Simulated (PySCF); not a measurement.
**Relativistic terms along the 2-electron series**

Hartree-Fock calculated with PySCF 2.14 for the closed shells 1s1/2, each ion in its own even-tempered s, p basis with a Gaussian nucleus. DC is four-component Dirac-Coulomb; Gaunt and Breit enter at first order (for levels, after relaxing the spinors in their mean field); X2C-1e keeps the bare 1/r₁₂; QED is absent.

```
   ion  E(DC) (hartree)  DC − non-relativistic (hartree)  X2C-1e − DC (hartree)  Gaunt (hartree)  Breit (hartree)
   N⁵⁺          -44.764                         -0.02804               0.001986         0.003979         0.003979
  K¹⁷⁺         -350.904                           -1.668                0.04326          0.08733          0.08733
 Zn²⁸⁺         -892.066                           -10.71                 0.1736           0.3532           0.3532
 Mo⁴⁰⁺        -1780.346                           -42.51                 0.4854           0.9923           0.9923
 Gd⁶²⁺        -4303.311                           -247.4                  1.833            3.691            3.691
 Re⁷³⁺        -6068.818                           -491.0                  3.126            6.137            6.137
 Ra⁸⁶⁺        -8691.787                            -1004                  5.581            10.41            10.41
Lr¹⁰¹⁺       -12654.289                            -2111                  10.68            18.00            18.00
```

Problem. Estimate the missing row, I⁵¹⁺.

Solution. The calculation gives E(DC) (hartree) -2887.499; DC − non-relativistic (hartree) -111.6; X2C-1e − DC (hartree) 1.001; Gaunt (hartree) 2.040; Breit (hartree) 2.040.

Problem. With what power of Z does each term grow between Z = 19 and Z = 103?

Solution. DC − non-relativistic: 4.23; X2C-1e − DC: 3.26; Gaunt: 3.15; Breit: 3.15. One-electron relativistic terms scale as Z⁴α² at low Z and faster as Zα grows; two-electron ones (picture change, Gaunt, Breit) as Z³α².

Cost: 9 timed runs behind this took 45 s to 2.1 min of wall time each (median 66 s), on one thread of various Arm Neoverse and Intel Xeon processors. The hosts were shared with other jobs, which can slow a run.
